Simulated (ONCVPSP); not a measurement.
Logarithmic derivatives: Ni, ONCV

- Element: Ni
- Generator: ONCVPSP 4.0.1
- Type: optimised norm-conserving Vanderbilt (ONCV)
- Functional: LDA (Perdew-Zunger)
- Relativity: scalar-relativistic
- Frozen core: [Ne] 3s2
- Valence charge: 16
- Reference configuration: 3p6 3d8 4s2
- Partial waves: 4s: rc 1.85 bohr, ncon 3, nbas 7, qcut 3.2 1/bohr, 2 projectors, debl 3.2 Ha; 3p: rc 1.00 bohr, ncon 3, nbas 6, qcut 13.7 1/bohr, 2 projectors, debl 2.4 Ha; 3d: rc 1.35 bohr, ncon 4, nbas 9, qcut 11.7 1/bohr, 2 projectors, debl 1 Ha
- Local potential: polynomial inside 0.90 bohr (lpopt 5, dvloc0 4 Ha)
- Core correction: Teter function, fcfact 2.75, rcfact 1.3

In the p channel the program set the typed energies aside and used -2.619, 0.250 Ha.

The phase is arctan(r·R′/R) of the radial function R(r), unwrapped; energies in Ha, scanned from -4 to 5 Ha. A pole is an energy at which the radial function vanishes at the test radius. The pseudo phase is shifted by a multiple of π to meet the all-electron one at the reference energy, and phase errors are pseudo minus all-electron; the curves can meet again beyond the range given. Levels narrower than the energy grid can be missing from the lists of poles.

```csv
channel,radius (bohr),reference energy (Ha),"poles, all-electron","poles, pseudo",unbroken range about the reference energy with phases within 0.05 rad,phase error 1 Ha above the reference energy (rad)
s,1.88,-0.22,2.54,2.54,above -3.7,+0.001
p,1.01,-2.62,-0.18,-0.18,the whole range,+0.000
d,1.37,-0.34,0.40,0.40,the whole range,+0.000
```

Phases in the s channel:

| E (Ha) | all-electron | pseudo |
| --- | --- | --- |
| -3.98 | 1.462 | 1.313 |
| -3.50 | 1.320 | 1.287 |
| -3.02 | 1.273 | 1.253 |
| -2.54 | 1.221 | 1.206 |
| -2.06 | 1.148 | 1.135 |
| -1.58 | 1.030 | 1.018 |
| -1.10 | 0.805 | 0.793 |
| -0.62 | 0.302 | 0.293 |
| -0.14 | -0.524 | -0.523 |
| 0.34 | -1.047 | -1.044 |
| 0.82 | -1.281 | -1.280 |
| 1.30 | -1.405 | -1.405 |
| 1.78 | -1.484 | -1.484 |
| 2.26 | -1.542 | -1.542 |
| 2.74 | -1.590 | -1.590 |
| 3.22 | -1.635 | -1.635 |
| 3.70 | -1.683 | -1.683 |
| 4.18 | -1.741 | -1.744 |
| 4.66 | -1.826 | -1.837 |

Timing: the ONCVPSP run behind this took 3.3 s of wall time on one thread (processor not recorded).
